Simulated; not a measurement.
A set of 12 reactions (redistribution), with CCSD(T)/CBS values in kJ/mol:

| reaction | ΔE |
| --- | --- |
| `[CH3][Al]([SiH3])[Br]` + `C=C([SiH3])CCl` → `C=C([SiH3])C[SiH3]` + `[CH3][Al]([Cl])[Br]` | -216.1 |
| `Cl[BH][ZnH]` + `C[O][Sn]([CH3])([SH])[Cl]` → `C[BH][ZnH]` + `C[O][Sn]([SH])([Cl])[Cl]` | 16.2 |
| `[SiH3]CC=S` + `C[CH2][InH2]` → `C[SiH2]CC=S` + `[CH3][InH2]` | -58.3 |
| `C[Si@@H]1S[Si@@H]1N` + `BN(C)C` → `N[SiH]1[SiH2]S1` + `CBN(C)C` | 7.5 |
| `C=C=C[SiH2][SiH3]` + `O=C(O)O[SiH3]` → `O=C(O)O[SiH2][SiH3]` + `C=C=C[SiH3]` | 2.1 |
| `[F][In]([SH])[Br]` + `CBSCC` → `[CH3][In]([SH])[Br]` + `CBSCF` | 106.3 |
| `[OH][AlH][SiH3]` + `[SiH3][CH2][InH2]` → `[SiH3][CH2][AlH][SiH3]` + `[OH][InH2]` | 83.3 |
| `F[SiH2][SbH2]` + `[CH3][AlH][SiH2]S[SiH3]` → `[CH3][AlH][SiH2][SbH2]` + `F[SiH2]S[SiH3]` | -24.8 |
| `C#C[Se][SiH3]` + `[CH3][InH2]` → `[SiH3][InH2]` + `C#C[Se]C` | 51.8 |
| `Cl[SiH2]Cl` + `C[S][GeH]([F])[F]` → `CS[SiH](Cl)Cl` + `[F][GeH2][F]` | -15.4 |
| `[Cl][Hf]([Cl])([Cl])[SeH]` + `C[Se]BF` → `FB[SeH]` + `C[Se][Hf]([Cl])([Cl])[Cl]` | 2.6 |
| `[OH][Ti-]1([F])([F])[O]C=CC=[O+]1` + `[Cl][Ga]([Cl])[Br]` → `[OH][Ti]([F])([F])[Br]` + `[Cl][Ga-]1([Cl])[O]C=CC=[O+]1` | -23.5 |

Calculated with an electronic-structure code (gas phase, PBE0-D4/def2-TZVP geometries, no zero-point term in ΔE). CCSD(T)/CBS is the MP2 limit (def2-TZVPP, def2-QZVPP) plus CCSD(T) − MP2 in def2-TZVPP, frozen cores. This one scheme is used for every species. Functionals use def2-TZVPP. B3LYP here is the variant with VWN-RPA as its local correlation; programs differ in this. Elements past krypton have def2 core potentials. For Br, Ga, Ge, Hf, In, Sb, Se, Sn, Ti outer-core shells are correlated without core-valence functions, which leaves a few kJ/mol of doubt a bond. Scalar relativity is left out up to krypton. Each species was taken in one conformer, which may not be the lowest. Close contacts that the SMILES don't draw, and that count in the energies: H···Al 1.98 Å in `[CH3][AlH][SiH2]S[SiH3]`.

Q: Give the mean, mean absolute and largest difference (level minus CCSD(T)/CBS, kJ/mol) for: PBE-D4, PBE0-D4, B2PLYP, r2SCAN, PBE0, B3LYP, HF/def2-TZVPP, MP2/def2-TZVPP, CCSD/def2-TZVPP, HF/def2-QZVPP, SCS-MP2/def2-QZVPP, HF/CBS(def2), MP2/CBS(def2), CCSD/CBS(def2). (Estimate.)

A: the program gave:
```csv
level,mean,mean absolute,largest
PBE-D4,-1.6,5.7,20.0
PBE0-D4,-1.9,4.7,11.0
B2PLYP,-0.9,2.7,-10.3
r2SCAN,-2.6,3.5,-7.2
PBE0,-1.0,5.0,13.4
B3LYP,-0.1,4.6,-9.4
HF/def2-TZVPP,1.0,5.4,-13.3
MP2/def2-TZVPP,-1.7,5.4,-19.1
CCSD/def2-TZVPP,0.1,3.0,-6.8
HF/def2-QZVPP,1.0,5.8,-14.8
SCS-MP2/def2-QZVPP,-0.4,3.0,-12.2
HF/CBS(def2),1.0,5.8,-15.0
MP2/CBS(def2),-1.3,4.9,-13.8
CCSD/CBS(def2),0.5,1.4,3.4
```

The largest T1 diagnostic in the set is 0.023, for `[OH][Ti-]1([F])([F])[O]C=CC=[O+]1` (customary mark 0.02).

CCSD(T)/CBS is a level of theory with its own doubt, and the functionals carry their triple-zeta basis error, so these figures describe this set and don't rank the functionals.

Wall-clock times of runs on species here (4 to 15 atoms): PBE-D4/def2-TZVPP single point (47 runs), 1 to 33 s each on 2 to 4 threads, plus one NVIDIA H100 GPU for 5 of the runs; PBE0-D4/def2-TZVPP single point (47 runs), 0.96 to 67 s each on 2 to 4 threads, plus one NVIDIA H100 GPU for 5 of the runs; CCSD(T)/def2-QZVPP single point (2 runs), 5 to 13 s each on one NVIDIA H100 GPU, with 2 threads; PBE0-D4/def2-TZVP relaxation (47 runs), 7.5 s to 4.8 min each on 2 to 4 threads, plus one NVIDIA H100 GPU for 7 of the runs; CCSD(T)/def2-TZVPP single point (45 runs), 4 s to 14 min each on 2 to 4 threads, plus one NVIDIA H100 GPU for 9 of the runs; PBE0-D4/def2-TZVP vibrational analysis (36 runs), 23 s to 8.5 min each on 2 to 4 threads, plus one NVIDIA H100 GPU for 3 of the runs. They ran on various AMD EPYC, Arm Neoverse and Intel Xeon processors (where recorded). Some hosts and some GPUs were shared, so the times are rough. The program was a development build.
